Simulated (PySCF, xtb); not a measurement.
C4H2Cl3F, SMILES C=C=C(Cl)C(F)(Cl)Cl.

GFN2-xTB (xtb) at its own geometry gives an orbital gap of 4.25 eV and a dipole moment of 2.90 D.

Geometry optimised at B3LYP-D3(BJ)/def2-SVP. This is a generated structure with no PubChem entry under its InChIKey; it may be hypothetical. The values are those of a single conformer.

What does PBE/def2-TZVP (PySCF) give? (Estimate from the structure and the level; the computed values follow.)

gap 4.18 eV (levels -6.67 and -2.48 eV), dipole 2.37 D.
